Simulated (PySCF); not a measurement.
PySCF job for C2H6N2OSi, SMILES C[Si@@H](N)N=C=O, B3LYP/def2-TZVP. Coordinates come from a B3LYP-D3(BJ)/def2-SVP optimisation. The structure was generated by enumeration; whether it is a known compound was not checked. The values are those of a single conformer.

```python
import numpy as np
from pyscf import gto, scf, dft, lo
from pyscf.data import radii
from pyscf.prop.polarizability import rks as pol

mol = gto.M(
    atom='''
    C    -1.86102137   -1.22036789    0.14268293
    Si   -0.79915901    0.14796048   -0.55570520
    N    -1.42779621    1.67645316   -0.06589124
    N     0.83178168   -0.14922584   -0.00620555
    C     1.95832886   -0.30124945    0.37101905
    O     3.06211969   -0.45365379    0.74339968
    H    -1.87811479   -1.17401557    1.24407842
    H    -1.46425252   -2.20707258   -0.14321104
    H    -2.89647897   -1.13784825   -0.22277942
    H    -0.73471439    0.14850224   -2.03938271
    H    -1.07677839    2.52962198   -0.49118263
    H    -1.67013563    1.83770866    0.90761828
    ''',
    basis='def2-TZVP',
    charge=0,
    spin=0,
    max_memory=1600,
    verbose=4,
)
mf = dft.RKS(mol, xc='b3lyp').density_fit(auxbasis='def2-universal-jkfit')
mf.grids.level = 3
mf.conv_tol = 1e-10
mf.max_cycle = 100
mf.kernel()
mf.analyze()

# [left out here: the lines that compute and print the populations, bond orders, multipoles, ESP charges and polarizability]
```

Output:

```
[...]
MO #183 energy= 4.20960722109305   occ= 0
MO #184 energy= 4.21399718397898   occ= 0
MO #185 energy= 4.27998376750411   occ= 0
MO #186 energy= 4.32306749361023   occ= 0
MO #187 energy= 4.34491043475733   occ= 0
MO #188 energy= 4.38717415837339   occ= 0
MO #189 energy= 4.41661445384836   occ= 0
MO #190 energy= 4.42875307119679   occ= 0
MO #191 energy= 4.46931897271155   occ= 0
MO #192 energy= 4.57380658852959   occ= 0
MO #193 energy= 4.59210268304525   occ= 0
MO #194 energy= 4.72055502086417   occ= 0
MO #195 energy= 4.74015901038791   occ= 0
MO #196 energy= 4.7824077021038    occ= 0
MO #197 energy= 4.88769171056985   occ= 0
MO #198 energy= 5.00361998258611   occ= 0
MO #199 energy= 5.01918822609146   occ= 0
MO #200 energy= 5.04806221614616   occ= 0
MO #201 energy= 5.06623299092881   occ= 0
MO #202 energy= 5.13395719018833   occ= 0
MO #203 energy= 5.13396508821638   occ= 0
MO #204 energy= 5.28300661630259   occ= 0
MO #205 energy= 5.44303275385189   occ= 0
MO #206 energy= 5.46089809830138   occ= 0
MO #207 energy= 5.54640175119722   occ= 0
MO #208 energy= 5.62747717861858   occ= 0
MO #209 energy= 5.62802083935496   occ= 0
MO #210 energy= 5.64566427268113   occ= 0
MO #211 energy= 5.88152877672147   occ= 0
MO #212 energy= 6.29100206717676   occ= 0
MO #213 energy= 6.29113233054308   occ= 0
MO #214 energy= 6.30876498194719   occ= 0
MO #215 energy= 6.55771692409117   occ= 0
MO #216 energy= 6.56063591931722   occ= 0
MO #217 energy= 6.60102236076569   occ= 0
MO #218 energy= 6.80277434933222   occ= 0
MO #219 energy= 6.84488063596851   occ= 0
MO #220 energy= 6.84554338281732   occ= 0
MO #221 energy= 7.14086152047378   occ= 0
MO #222 energy= 7.27557232723986   occ= 0
MO #223 energy= 11.9195367060937   occ= 0
MO #224 energy= 22.1558561567007   occ= 0
MO #225 energy= 23.9410924659743   occ= 0
MO #226 energy= 31.6804892018941   occ= 0
MO #227 energy= 32.7516512192193   occ= 0
MO #228 energy= 44.1325871406703   occ= 0
 ** Mulliken pop on meta-lowdin orthogonal AOs  **
 ** Mulliken pop  **
pop of  0 C 1s            1.99988
pop of  0 C 2s            1.08489
pop of  0 C 3s            0.00165
pop of  0 C 4s            0.00296
pop of  0 C 5s            0.00024
pop of  0 C 2px           1.16395
pop of  0 C 2py           1.18869
pop of  0 C 2pz           1.14600
pop of  0 C 3px           0.00141
pop of  0 C 3py           0.00180
pop of  0 C 3pz           0.00230
pop of  0 C 4px           0.00028
pop of  0 C 4py           0.00041
pop of  0 C 4pz           0.00025
pop of  0 C 3dxy          0.00157
pop of  0 C 3dyz          0.00083
pop of  0 C 3dz^2         0.00106
pop of  0 C 3dxz          0.00092
pop of  0 C 3dx2-y2       0.00072
pop of  0 C 4dxy          0.00015
pop of  0 C 4dyz          0.00016
pop of  0 C 4dz^2         0.00054
pop of  0 C 4dxz          0.00015
pop of  0 C 4dx2-y2       0.00053
pop of  0 C 4f-3          0.00016
pop of  0 C 4f-2          0.00007
pop of  0 C 4f-1          0.00007
pop of  0 C 4f+0          0.00130
pop of  0 C 4f+1          0.00003
pop of  0 C 4f+2          0.00002
pop of  0 C 4f+3          0.00100
pop of  1 Si 1s           1.99999
pop of  1 Si 2s           1.99964
pop of  1 Si 3s           0.93097
pop of  1 Si 4s           0.00411
pop of  1 Si 5s           0.00036
pop of  1 Si 2px          1.99985
pop of  1 Si 2py          1.99986
pop of  1 Si 2pz          1.99986
pop of  1 Si 3px          0.58090
pop of  1 Si 3py          0.59885
pop of  1 Si 3pz          0.76915
pop of  1 Si 4px          0.00853
pop of  1 Si 4py          0.00770
pop of  1 Si 4pz          0.00903
pop of  1 Si 5px          0.00210
pop of  1 Si 5py          0.00180
pop of  1 Si 5pz          0.00083
pop of  1 Si 6px          0.00020
pop of  1 Si 6py          0.00021
pop of  1 Si 6pz          0.00010
pop of  1 Si 3dxy         0.01426
pop of  1 Si 3dyz         0.00713
pop of  1 Si 3dz^2        0.01197
pop of  1 Si 3dxz         0.00754
pop of  1 Si 3dx2-y2      0.00880
pop of  1 Si 4dxy         0.00232
pop of  1 Si 4dyz         0.00099
pop of  1 Si 4dz^2        0.00352
pop of  1 Si 4dxz         0.00090
pop of  1 Si 4dx2-y2      0.00258
pop of  1 Si 4f-3         0.00085
pop of  1 Si 4f-2         0.00013
pop of  1 Si 4f-1         0.00014
pop of  1 Si 4f+0         0.00099
pop of  1 Si 4f+1         0.00033
pop of  1 Si 4f+2         0.00015
pop of  1 Si 4f+3         0.00092
pop of  2 N 1s            1.99991
pop of  2 N 2s            1.33830
pop of  2 N 3s            0.00218
pop of  2 N 4s            0.00208
pop of  2 N 5s            0.00014
pop of  2 N 2px           1.69898
pop of  2 N 2py           1.32330
pop of  2 N 2pz           1.32924
pop of  2 N 3px           0.02141
pop of  2 N 3py           0.00152
pop of  2 N 3pz           0.00487
pop of  2 N 4px           0.00107
pop of  2 N 4py           0.00087
pop of  2 N 4pz           0.00059
pop of  2 N 3dxy          0.00179
pop of  2 N 3dyz          0.00032
pop of  2 N 3dz^2         0.00178
pop of  2 N 3dxz          0.00122
pop of  2 N 3dx2-y2       0.00177
pop of  2 N 4dxy          0.00015
pop of  2 N 4dyz          0.00020
pop of  2 N 4dz^2         0.00007
pop of  2 N 4dxz          0.00018
pop of  2 N 4dx2-y2       0.00031
pop of  2 N 4f-3          0.00023
pop of  2 N 4f-2          0.00018
pop of  2 N 4f-1          0.00009
pop of  2 N 4f+0          0.00059
pop of  2 N 4f+1          0.00027
pop of  2 N 4f+2          0.00031
pop of  2 N 4f+3          0.00053
pop of  3 N 1s            1.99991
pop of  3 N 2s            1.28513
pop of  3 N 3s            0.00675
pop of  3 N 4s            0.00184
pop of  3 N 5s            0.00028
pop of  3 N 2px           1.30549
pop of  3 N 2py           1.44943
pop of  3 N 2pz           1.43809
pop of  3 N 3px           0.00353
pop of  3 N 3py           0.00655
pop of  3 N 3pz           0.00676
pop of  3 N 4px           0.00234
pop of  3 N 4py           0.00039
pop of  3 N 4pz           0.00040
pop of  3 N 3dxy          0.00085
pop of  3 N 3dyz          0.00007
pop of  3 N 3dz^2         0.00095
pop of  3 N 3dxz          0.00180
pop of  3 N 3dx2-y2       0.00341
pop of  3 N 4dxy          0.00029
pop of  3 N 4dyz          0.00008
pop of  3 N 4dz^2         0.00013
pop of  3 N 4dxz          0.00035
pop of  3 N 4dx2-y2       0.00035
pop of  3 N 4f-3          0.00072
pop of  3 N 4f-2          0.00025
pop of  3 N 4f-1          0.00003
pop of  3 N 4f+0          0.00042
pop of  3 N 4f+1          0.00064
pop of  3 N 4f+2          0.00081
pop of  3 N 4f+3          0.00100
pop of  4 C 1s            1.99989
pop of  4 C 2s            0.79340
pop of  4 C 3s            0.01431
pop of  4 C 4s            0.00140
pop of  4 C 5s            0.00036
pop of  4 C 2px           0.91762
pop of  4 C 2py           0.86229
pop of  4 C 2pz           0.86814
pop of  4 C 3px           0.01881
pop of  4 C 3py           0.00436
pop of  4 C 3pz           0.00585
pop of  4 C 4px           0.00121
pop of  4 C 4py           0.00025
pop of  4 C 4pz           0.00036
pop of  4 C 3dxy          0.00578
pop of  4 C 3dyz          0.00079
pop of  4 C 3dz^2         0.00205
pop of  4 C 3dxz          0.00491
pop of  4 C 3dx2-y2       0.00230
pop of  4 C 4dxy          0.00021
pop of  4 C 4dyz          0.00003
pop of  4 C 4dz^2         0.00010
pop of  4 C 4dxz          0.00022
pop of  4 C 4dx2-y2       0.00019
pop of  4 C 4f-3          0.00130
pop of  4 C 4f-2          0.00044
pop of  4 C 4f-1          0.00004
pop of  4 C 4f+0          0.00093
pop of  4 C 4f+1          0.00121
pop of  4 C 4f+2          0.00186
pop of  4 C 4f+3          0.00226
pop of  5 O 1s            1.99994
pop of  5 O 2s            1.66127
pop of  5 O 3s            0.01072
pop of  5 O 4s            0.00058
pop of  5 O 5s            0.00007
pop of  5 O 2px           1.49309
pop of  5 O 2py           1.59620
pop of  5 O 2pz           1.58673
pop of  5 O 3px           0.00274
pop of  5 O 3py           0.00377
pop of  5 O 3pz           0.00372
pop of  5 O 4px           0.00046
pop of  5 O 4py           0.00019
pop of  5 O 4pz           0.00022
pop of  5 O 3dxy          0.00350
pop of  5 O 3dyz          0.00045
pop of  5 O 3dz^2         0.00227
pop of  5 O 3dxz          0.00509
pop of  5 O 3dx2-y2       0.00652
pop of  5 O 4dxy          0.00015
pop of  5 O 4dyz          0.00002
pop of  5 O 4dz^2         0.00013
pop of  5 O 4dxz          0.00028
pop of  5 O 4dx2-y2       0.00043
pop of  5 O 4f-3          0.00023
pop of  5 O 4f-2          0.00008
pop of  5 O 4f-1          0.00001
pop of  5 O 4f+0          0.00017
pop of  5 O 4f+1          0.00022
pop of  5 O 4f+2          0.00034
pop of  5 O 4f+3          0.00041
pop of  6 H 1s            0.86828
pop of  6 H 2s            0.00387
pop of  6 H 3s            0.00233
pop of  6 H 2px           0.00004
pop of  6 H 2py           0.00007
pop of  6 H 2pz           0.00062
pop of  7 H 1s            0.86223
pop of  7 H 2s            0.00378
pop of  7 H 3s            0.00237
pop of  7 H 2px           0.00010
pop of  7 H 2py           0.00056
pop of  7 H 2pz           0.00006
pop of  8 H 1s            0.86267
pop of  8 H 2s            0.00370
pop of  8 H 3s            0.00237
pop of  8 H 2px           0.00059
pop of  8 H 2py           0.00006
pop of  8 H 2pz           0.00009
pop of  9 H 1s            1.12058
pop of  9 H 2s            0.00336
pop of  9 H 3s            0.00091
pop of  9 H 2px           0.00020
pop of  9 H 2py           0.00013
pop of  9 H 2pz           0.00446
pop of  10 H 1s           0.75088
pop of  10 H 2s           0.00520
pop of  10 H 3s           0.00392
pop of  10 H 2px          0.00141
pop of  10 H 2py          0.00050
pop of  10 H 2pz          0.00041
pop of  11 H 1s           0.75499
pop of  11 H 2s           0.00507
pop of  11 H 3s           0.00389
pop of  11 H 2px          0.00148
pop of  11 H 2py          0.00014
pop of  11 H 2pz          0.00075
 [note: PySCF takes these on meta-Lowdin orbitals]
 ** Mulliken atomic charges  **
charge of    0C =     -0.60403
charge of    1Si =      1.02244
charge of    2N =     -0.73446
charge of    3N =     -0.51905
charge of    4C =      0.48713
charge of    5O =     -0.37999
charge of    6H =      0.12479
charge of    7H =      0.13091
charge of    8H =      0.13053
charge of    9H =     -0.12963
charge of   10H =      0.23768
charge of   11H =      0.23369
Dipole moment(X, Y, Z, Debye): -2.53618,  0.98226,  0.10283
Mulliken charges [-0.4468  0.4636 -0.5974 -0.2131  0.2628 -0.2434  0.1207  0.1276  0.1282
 -0.0589  0.2301  0.2267] spin [0. 0. 0. 0. 0. 0. 0. 0. 0. 0. 0. 0.]
lowdin charges [-0.4325  0.127  -0.2506  0.0742 -0.3558  0.16    0.1301  0.1318  0.1309
 -0.0322  0.1588  0.1581] spin [0. 0. 0. 0. 0. 0. 0. 0. 0. 0. 0. 0.]
meta_lowdin charges [-0.604   1.0224 -0.7345 -0.5191  0.4871 -0.38    0.1248  0.1309  0.1305
 -0.1296  0.2377  0.2337] spin [0. 0. 0. 0. 0. 0. 0. 0. 0. 0. 0. 0.]
IAO charges [-0.7391  1.2082 -0.8583 -0.5951  0.5297 -0.3936  0.1531  0.1594  0.1588
 -0.1601  0.2706  0.2663] spin [0. 0. 0. 0. 0. 0. 0. 0. 0. 0. 0. 0.]
bond order C1-Si2: Mayer 1.005, Wiberg (Lowdin) 1.194
bond order Si2-N3: Mayer 1.203, Wiberg (Lowdin) 1.523
bond order Si2-N4: Mayer 0.959, Wiberg (Lowdin) 1.222
bond order Si2-C5: Mayer 0.030, Wiberg (Lowdin) 0.265
bond order N4-C5: Mayer 2.100, Wiberg (Lowdin) 2.523
bond order N4-O6: Mayer 0.210, Wiberg (Lowdin) 0.294
bond order C5-O6: Mayer 2.073, Wiberg (Lowdin) 2.815
bond order C1-H7: Mayer 0.947, Wiberg (Lowdin) 0.900
bond order C1-H8: Mayer 0.950, Wiberg (Lowdin) 0.901
bond order C1-H9: Mayer 0.949, Wiberg (Lowdin) 0.902
bond order Si2-H10: Mayer 0.955, Wiberg (Lowdin) 0.890
bond order N3-H11: Mayer 0.923, Wiberg (Lowdin) 0.954
bond order N3-H12: Mayer 0.919, Wiberg (Lowdin) 0.953
dipole / D [-2.5362  0.9823  0.1028] traceless quadrupole (Buckingham) / D A [[-11.7892   2.3893  -6.1314]
 [  2.3893   8.8161   1.7297]
 [ -6.1314   1.7297   2.9731]]
ESP charges [-0.7495  1.1003 -1.1261 -0.6947  0.6921 -0.4221  0.2018  0.1761  0.1781
 -0.1716  0.402   0.4136]
Isotropic polarizability 65.0151784015
Polarizability anisotropy 28.3019040253
 [note: in bohr^3; PySCF takes this anisotropy from the diagonal elements only. The off-diagonal ones are not zero in this frame (xy -3.56, xz 7.65, yz -2.14), so the rotation-invariant anisotropy is larger]
```

Self-consistency was reached.
